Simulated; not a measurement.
Reactions of `CO[SiH](O)[SiH3]`.

Gas-phase electronic energies from the program, PBE0-D4/def2-TZVP geometries. CCSD(T)/CBS adds triple-zeta CCSD(T) − MP2 to the extrapolated MP2 energy (def2 sets, frozen cores). This one scheme is used for every species. No spin–orbit coupling; open shells (•) take unrestricted orbitals. For Se outer-core shells are correlated without core-valence functions, which leaves a few kJ/mol of doubt a bond. Scalar relativity is left out up to krypton. Each species was taken in one conformer, which may not be the lowest.

```
                                                                    reaction  CCSD/CBS(def2) (kcal/mol)  HF/CBS(def2) (kcal/mol)
                      `CO[SiH](O)[SiH3]` + `BO` → `BO[SiH](O)[SiH3]` + CH₃OH                        1.6                      0.9
               `CO[SiH](O)[SiH3]` + `O[SiH2]O` → `CO[SiH](O)O[SiH2]O` + SiH₄                      -37.2                    -42.4
`CO[SiH](O)[SiH3]` + `O[SiH](F)[SeH]` → `C[Se][SiH](O)F` + `O[SiH](O)[SiH3]`                      -11.2                     -7.9
                             `CO[SiH](O)[SiH3]` + H–F → `CO[SiH](O)F` + SiH₄                      -42.4                    -50.6
                    `CO[SiH](O)[SiH3]` + `[CH3]`• → `CO[Si](O)[SiH3]`• + CH₄                      -15.0                     -8.3
                   `CO[SiH](O)[SiH3]` + `CNCO` → `CNCOC` + `O[SiH](O)[SiH3]`                       -3.6                     -2.2
       `CO[SiH](O)[SiH3]` + `[AlH2][Cl]` → `O[SiH]([SiH3])[AlH][Cl]` + CH₃OH                       26.4                     31.6
                        `CO[SiH](O)[SiH3]` + H–F → `O[SiH](F)[SiH3]` + CH₃OH                       -9.5                    -12.8
```

Give the CCSD(T)/CBS values in the same order. (Best estimate.)

The program gave: 1.9, -36.6, -11.6, -41.3, -16.1, -4.0, 25.7, -8.9 kcal/mol.

Largest T1 diagnostic: 0.015, for `CO[Si](O)[SiH3]`•.

Wall-clock times of runs on species here (2 to 15 atoms): PBE0-D4/def2-TZVP relaxation (20 runs), 0.76 s to 7.6 min each on 2 to 4 threads, plus one NVIDIA H100 GPU for 3 of the runs; PBE0-D4/def2-TZVP vibrational analysis (16 runs), 1.2 s to 5.3 min each on 2 to 4 threads, plus one NVIDIA H100 GPU for one of the runs. They ran on various AMD EPYC, Arm Neoverse and Intel Xeon processors (where recorded). Some hosts and some GPUs were shared, and the program was a development build.
